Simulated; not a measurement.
# Reading a saddle point

A first-order saddle point of CH7NO2Si, closed shell, PBE0-D4/def2-TZVP, with one imaginary mode of 1520i cm⁻¹:

```
atom    x (Å)    y (Å)    z (Å)
  H1  -0.3037  -1.0811  -1.4773
  O2  -0.2591  -1.2516  -0.2909
  C3   0.0504  -0.0975   0.1846
 Si4   0.2200   0.0020   2.0811
  N5   0.2304   0.9136  -0.6185
  H6   0.0321   0.4645  -1.8224
  O7  -0.1951  -0.4650  -2.5389
  H8   1.3130  -0.9024   2.5099
  H9  -1.0632  -0.4123   2.6965
 H10   0.5390   1.4050   2.4544
 H11   0.4782   1.7943  -0.1960
 H12  -1.0421  -0.3694  -2.9825
```

Computed with an electronic-structure code (basis: def2-TZVPP and def2-QZVPP); correlated methods freeze the cores. Extrapolation: Hartree–Fock as exp(−7.88 √X), correlation as X^−2.97.

Task: Which contacts change along the imaginary mode, and what lies on either side? (Judge from chemistry; the calculation decides.)

Result: The calculation gives: The step is CH₅NOSi ([NH][C]([OH])[SiH3]) + H₂O → CH₅NOSi ([NH2][C]([O])[SiH3]) + H₂O, with the molecules in contact on both sides. Shortening one way: H1–O7, N5–H6; lengthening the same way: H1–O2, H6–O7.
| pair | one side (Å) | saddle (Å) | other side (Å) |
| --- | --- | --- | --- |
| H1–O7 | 1.74 | 1.23 | 0.98 |
| N5–H6 | 1.87 | 1.30 | 1.02 |
| H1–O2 | 0.99 | 1.20 | 1.86 |
| H6–O7 | 0.98 | 1.20 | 2.00 |

Task: Which side is lower, and how far does the saddle lie above each? (To be estimated.)

Result: The calculation gives: The side with H1–O7, N5–H6 short is lower by 34.8 kJ/mol; the saddle lies 90.7 kJ/mol above it and 56.0 kJ/mol above the other (CCSD(T) at an estimated basis limit (MP2 extrapolated from triple and quadruple zeta, plus CCSD(T) − MP2 in triple zeta); electronic energies).

The T1 diagnostic stays at or below 0.016.

Labels in which every atom is bracketed show which atoms are joined, not bond orders.

For scale, one of the runs: CCSD(T)/def2-TZVPP, 264 basis functions, launched by `dft run in.yaml --threads 8 --pin off --events-out ev --progress --plain --max-ram 19148MiB`. Hardware: 8 CPU threads of an Intel Xeon 6975P-C, shared host. Wall time 23 s; peak host memory 7.3 GiB.
